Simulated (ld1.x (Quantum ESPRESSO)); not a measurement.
# Al (Z = 13): excitation energies, all-electron against PAW

```
Element                 : Al
Generator               : ld1.x (Quantum ESPRESSO) 7.5
Type                    : PAW
Functional              : PBE
Relativity              : scalar-relativistic
Frozen core             : [He]
Valence charge          : 11
Reference configuration : 2s2 2p6 3s2 3p0 (charge +1)
Partial waves           : 2s (bound): rcut 0.85, rcutus 1.05 bohr; 3s (bound): rcut 0.85, rcutus 1.05 bohr; 2p (bound): rcut 0.90, rcutus 1.15 bohr; 3p (bound, empty): rcut 0.90, rcutus 1.15 bohr
Local potential         : all-electron potential smoothed inside 1.00 bohr (lloc = -1)
Core correction         : Bessel-smoothed model core inside 0.80 bohr
Augmentation charge     : PSQ, inside the norm-conserving radii
```

Energies are relative to the spin-unpolarised reference configuration 2s2 2p6 3s2 3p0; without spin polarisation the order of configurations can differ from experiment.

Its overlap operator is not positive definite in a basis up to 400 Ry (lowest eigenvalue s -0.59), so the file is unfit for use: the generalised eigenproblem breaks down once the basis is large enough, and its test numbers describe a broken file.

```csv
valence configuration,charge,ΔE all-electron (eV),error AE − PS (meV)
2s2 2p6 3s2 3p1,0,-5.761,+0.4
2s2 2p6 3s1 3p0,+2,19.225,+1.6
2s2 2p6 3s0 3p0,+3,47.669,-1.0
2s2 2p6 3s0 3p3,0,4.689,+4.9
2s2 2p6 3s1 3p2,0,-0.622,+1.9
2s2 2p5 3s2 3p1,+1,77.052,+152
2s2 2p6 3s1 3p1,+1,5.810,+1.5
```

The ghost test of this file was not conclusive.

Cost: the calculation behind this took 1.8 s (wall time) on one thread (processor not recorded).
